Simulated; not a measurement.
The gradient vanishes at this geometry of [BH2]+ (point group D∞h).

```xyz
3

B      0.0000     0.0000     0.0000
H      1.1851     0.0000     0.0000
H     -1.1851     0.0000     0.0000
```
Charge +1, spin multiplicity 1.

Task: A frequency calculation with PBE/cc-pVTZ, restricted as run follows. What does it show?

Result: Minimum. Harmonic wavenumbers (cm⁻¹): 977, 977, 2591, 2883.
